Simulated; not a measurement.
Reactions of C₂H₄FNSi, SMILES `N#C[SiH2]CF`.

Isolated molecules relaxed with PBE0-D4/def2-TZVP; ΔE leaves out vibrations. CBS: MP2 limit from def2 TZ/QZ plus the TZ coupled-cluster correction, frozen cores. This one scheme is used for every species. Functionals use def2-TZVPP. Elements past krypton have def2 core potentials. For Sn outer-core shells are correlated without core-valence functions, which leaves a few kJ/mol of doubt a bond. Each species was taken in one conformer, which may not be the lowest. Close contacts that the SMILES don't draw, and that count in the energies: Al···F 2.01 Å in `FC[SiH2][NH][AlH2]`.

| reaction | CCSD(T)/CBS(def2) (kcal/mol) |
| --- | --- |
| `N#C[SiH2]CF` + `N[SiH3]` → `N#C[SiH2]N[SiH3]` + `CF` | -21.0 |
| `N#C[SiH2]CF` + `N#[C][SnH2][C]#N` → `N#[C][SnH]([C]#N)[C]#N` + `FC[SiH3]` | 8.8 |
| `N#C[SiH2]CF` + `[NH2][AlH2]` → `FC[SiH2][NH][AlH2]` + `C#N` | -10.4 |
| `N#C[SiH2]CF` → `N=C1[SiH2]C1F` | ? |
| `N#C[SiH2]CF` + H₂ → `C[SiH2]C#N` + H–F | ? |
| `N#C[SiH2]CF` + NH₃ → `N[SiH2]CF` + `C#N` | -2.0 |
| `N#C[SiH2]CF` + CH₃OH → `CO[SiH2]CF` + `C#N` | -13.1 |
| `N#C[SiH2]CF` + HCl → `N#C[SiH2]Cl` + `CF` | -26.0 |

(1) Fill in the missing values. (Estimate.)

Largest T1 diagnostic: 0.015, for `N#[C][SnH]([C]#N)[C]#N`.

Results:

(1) Computed: `N#C[SiH2]CF` → `N=C1[SiH2]C1F`: +53.6 kcal/mol; `N#C[SiH2]CF` + H₂ → `C[SiH2]C#N` + H–F: -35.3 kcal/mol.

Wall-clock times of runs on species here (2 to 12 atoms): PBE0-D4/def2-TZVPP single point (20 runs), 0.05 to 3.9 s each on 2 to 4 threads; PBE0-D4/def2-TZVP vibrational analysis (18 runs), 0.15 s to 2.8 min each on 2 to 4 threads, plus one NVIDIA H100 GPU for one of the runs. They ran on various AMD EPYC, Arm Neoverse and Intel Xeon processors (where recorded). Some hosts and some GPUs were shared, and the program was a development build.
